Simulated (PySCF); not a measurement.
Finite-field polarisability of Au⁺ (gold, charge +1)

[Xe] 4f14 5d10, closed-shell 1S. All numbers are calculated (PySCF 2.14, scalar relativity by spin-free X2C-1e, in ANO-RCC-VTZP (8s7p5d3f1g, 84 functions)). Frozen: [Xe] 4f14. Energy changes in a uniform field (μhartree):

| axis | F (au) | HF | MP2 | CCSD | CCSD(T) |
| --- | --- | --- | --- | --- | --- |
| x | 0.0042 | -99.312 | -106.487 | -104.595 | -106.165 |
| x | 0.0084 | -397.380 | -426.126 | -418.551 | -424.848 |

Q: Derive α along x at CCSD(T) from the two fields.

A: With ΔE = −αF²/2 − γF⁴/24, α = −(16 ΔE(F) − ΔE(2F))/(6F²) = 12.04 bohr³.

Q: And the mean polarisability at each level?

A: HF 11.26, MP2 12.07, CCSD 11.86, CCSD(T) 12.04 bohr³.

The basis has no added diffuse functions, which lowers α.
